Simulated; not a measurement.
Dispersion coefficients C6 (hartree bohr^6) between ground-configuration atoms and ions, from the Casimir-Polder integral (3/pi) of alpha_A(iw) alpha_B(iw). Method: scalar-relativistic Kohn-Sham, LB94 model potential, spin-polarised, spherical densities, finite nucleus; open shells are filled with parallel spins first (spin-orbit coupling, left out, can overturn this in heavy ions); Fermi nuclear charge, rms radius of each element as measured or else 0.836 A^(1/3) + 0.57 fm; computed with a radial shooting solver on a logarithmic mesh with Libxc functionals. Response by self-consistent Sternheimer equations with the Hartree and adiabatic LDA kernel, the relativistic mass of each level held fixed and spin-orbit coupling left out. For heavy and open-shell atoms this level of theory can miss by tens of per cent.

C6      Cu     Zn    N2+     V+    Sr+    Ne+     Lr     He
Cu   162.5
Zn   170.6  179.8
N2+  22.25  23.72  3.590
V+   82.40  87.17  12.49  44.53
Sr+  284.3  294.7  35.93  137.9  521.9
Ne+  14.69  15.66  2.670  9.014  22.55  2.290
Lr   575.6  593.9  70.67  274.8   1076  43.56   2243
He   13.39  14.31  2.275  7.786  21.15  1.766  41.22  1.468

Static polarisabilities (bohr^3): Cu ([Ar] 3d10 4s1) 29.20, Zn ([Ar] 3d10 4s2) 28.20, N2+ ([He] 2s2 2p1) 2.605, V+ ([Ar] 3d4) 11.97, Sr+ ([Kr] 5s1) 67.65, Ne+ ([He] 2s2 2p5) 1.324, Lr ([Rn] 5f14 7s2 7p1) 164.1, He ([He]) 1.390. The combination rule 2 Ca Cb / ((alpha_b/alpha_a) Ca + (alpha_a/alpha_b) Cb) gives 13.66 for Zn-He, against 14.31 from the integral.

Time and hardware: 8 timed runs behind this took 0.07 to 2.1 s of wall time each (median 0.54 s), on one thread (processor not recorded).
